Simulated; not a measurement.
Total energies of Mo(CtBu)(OMe)3 (C₈H₁₈MoO₃) from the program at PBE-D4/def2-SVP, gas phase (1 Eh = 27.2114 eV = 2625.5 kJ/mol). The reference geometry is relaxed at PBE-D4/def2-SVP.

```csv
atom,x (Å),y (Å),z (Å)
Mo1,-1.304,-0.189,1.217
C2,-0.031,-0.004,0.036
C3,1.056,0.156,-0.979
C4,2.372,-0.421,-0.409
C5,0.665,-0.608,-2.266
C6,1.238,1.658,-1.297
H7,2.665,0.103,0.523
H8,3.196,-0.307,-1.145
H9,2.266,-1.499,-0.173
H10,1.462,-0.507,-3.033
H11,-0.278,-0.211,-2.692
H12,0.517,-1.687,-2.059
H13,1.519,2.226,-0.387
H14,0.302,2.096,-1.696
H15,2.038,1.799,-2.054
O16,-1.343,-2.042,1.591
C17,-0.647,-3.182,1.156
H18,-1.350,-3.902,0.680
H19,-0.171,-3.693,2.024
H20,0.147,-2.924,0.419
O21,-2.857,0.448,0.347
C22,-3.172,0.973,-0.917
H23,-3.648,1.974,-0.807
H24,-3.896,0.308,-1.440
H25,-2.266,1.081,-1.556
O26,-0.757,0.875,2.680
C27,0.341,1.696,2.988
H28,0.845,1.331,3.911
H29,0.000,2.739,3.176
H30,1.088,1.712,2.161
```

```csv
state,geometry,energy (Eh)
charge 0 singlet,reference,-608.61573
charge 1 doublet,reference,-608.32276
charge -1 doublet,reference,-608.57377
free Mo atom (septet),–,-68.10157
free C atom (triplet),–,-37.75124
free H atom (doublet),–,-0.49863
free O atom (triplet),–,-74.91467
```

In the def2 sets Mo takes a core potential; there is no spin–orbit coupling.

Problem. Work out the vertical ionisation energy to the doublet.

Solution. E(charge 1 doublet) − E(charge 0 singlet) = -608.32276 − (-608.61573) = 0.29297 Eh = 7.97 eV. For comparison, −ε of the highest occupied level is 5.31 eV at this level, 2.66 eV less.

Problem. Work out the vertical electron affinity, to the doublet.

Solution. E(charge 0 singlet) − E(charge -1 doublet) = -608.61573 − (-608.57377) = -0.04196 Eh = -1.14 eV; negative, so the extra electron isn't bound. The basis lacks diffuse functions, which makes affinities too small.

Problem. Give the fundamental gap IE − EA, the Mulliken electronegativity (IE + EA)/2 and the hardness (IE − EA)/2.

Solution. From the values in Eh: IE − EA = 0.29297 − (-0.04196) = 0.33493 Eh = 9.11 eV; (IE + EA)/2 = 3.42 eV; (IE − EA)/2 = 4.56 eV. The HOMO–LUMO gap of the same run is 4.08 eV, 5.03 eV smaller than the fundamental gap.

Problem. What is the binding energy per atom against free atoms?

Solution. Atoms: 1 × (-68.10157) + 8 × (-37.75124) + 18 × (-0.49863) + 3 × (-74.91467) = -603.83084 Eh. Binding: -603.83084 − (-608.61573) = 4.78489 Eh = 130.20 eV, or 4.34 eV for each of 30 atoms (no zero-point energy, no counterpoise term).

The restricted singlet is unstable towards broken spin symmetry in Hartree–Fock (as tested in another run); at PBE-D4/def2-SVP this wasn't settled. At PBE-D4/def2-SVP the gap within one spin of the charge 1 doublet nearly closes, so an electron or hole may be smeared out by delocalisation error. At PBE-D4/def2-SVP the gap within one spin of the charge -1 doublet nearly closes, so an electron or hole may be smeared out by delocalisation error. At PBE-D4/def2-SVP the highest occupied level of the charge -1 doublet lies above zero (up to 3.21 eV). By energy differences it is unbound by 1.14 eV (vertical, to the charge 0 singlet, at PBE-D4/def2-SVP) and held by the finite basis.

Time and hardware: 3 timed runs behind this (PBE-D4/def2-SVP single point; inputs of 30 atoms) needed 6 to 47 s of wall time each, on 4 threads of Arm Neoverse V2. Launch command: `dft run in.yaml --threads 4 --pin off --events-out ev --progress --plain --max-ram 6963MiB`. The hosts were shared, so the times are rough. The program was a development build.
